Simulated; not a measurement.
Basis-set extrapolation for CH₆AlFSi (`F[SiH2][CH2][AlH2]`) (PBE0-D4/def2-TZVP geometry, frozen core, the Gaussian-basis code of the program). Multiplicity 1, RHF reference.

|  | def2-TZVPP | def2-QZVPP |
| --- | --- | --- |
| HF | -671.795637 | -671.819061 |
| MP2 correlation | -0.632290 | -0.683395 |
| CCSD(T) correlation | -0.696866 | not run |

Energies in hartree. Use E(X) = E(∞) + A·exp(−7.88·√X) for Hartree–Fock and E(X) = E(∞) + B·X^(−2.97) for correlation, with X = 3 and 4, and add CCSD(T) minus MP2 of the smaller set to the MP2 limit.

Question: What is the CCSD(T) energy at the basis-set limit?

Answer: HF limit: -671.819061 + (-0.023424) × 0.13774 = -671.82229. MP2 limit: -0.683395 + (-0.051105) × 0.74074 = -0.72125. Higher-order term: -0.696866 − (-0.632290) = -0.06458. Total: -672.60812 hartree, 72.6 kcal/mol below CCSD(T)/def2-TZVPP.

Wall-clock times of runs on this molecule (10 atoms): PBE0-D4/def2-TZVPP single point, 4.3 s; PBE0-D4/def2-TZVP vibrational analysis, 2.9 min. They ran on 2 threads of Arm Neoverse V1. The hosts were shared with other jobs. The program was a development build.
